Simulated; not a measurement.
Total energies of Au(CO)(OMe) (C₂H₃AuO₂) from the program at PBE-D4/def2-TZVP, gas phase (1 Eh = 27.2114 eV = 2625.5 kJ/mol). The reference geometry is relaxed at r2SCAN-D4/def2-SVP.

| state | geometry | energy (Eh) |
| --- | --- | --- |
| charge 0 singlet | reference | -364.10862 |
| charge 1 doublet | reference | -363.77891 |
| charge 1 doublet | relaxed at r2SCAN-D4/def2-SVP | -363.78587 |
| free Au atom (doublet) | – | -135.74600 |
| free C atom (triplet) | – | -37.79597 |
| free O atom (triplet) | – | -75.00967 |
| free H atom (doublet) | – | -0.49962 |

In the def2 sets Au takes a core potential; there is no spin–orbit coupling.

Problem. Work out the vertical ionisation energy to the doublet.

Solution. E(charge 1 doublet) − E(charge 0 singlet) = -363.77891 − (-364.10862) = 0.32971 Eh = 8.97 eV. For comparison, −ε of the highest occupied level is 5.75 eV at this level, 3.22 eV less.

Problem. How much does the charge 1 doublet relax, and what is the adiabatic ionisation energy?

Solution. Relaxation: -363.77891 − (-363.78587) = 0.00696 Eh = 0.19 eV. Adiabatic ionisation energy: 0.32275 Eh = 8.78 eV, without zero-point energy. 

Problem. What is the binding energy per atom against free atoms?

Solution. Atoms: 1 × (-135.74600) + 2 × (-37.79597) + 2 × (-75.00967) + 3 × (-0.49962) = -362.85614 Eh. Binding: -362.85614 − (-364.10862) = 1.25248 Eh = 34.08 eV, or 4.26 eV for each of 8 atoms (no zero-point energy, no counterpoise term).

Timing: 3 timed runs behind this (PBE-D4/def2-TZVP single point; inputs of 8 atoms) needed 1.9 to 3.4 s of wall time each, on 4 threads of Arm Neoverse V1. Launch command: `dft run in.yaml --threads 4 --pin off --events-out ev --progress --plain --max-ram 3916MiB`. The hosts were shared, and the program was a development build.
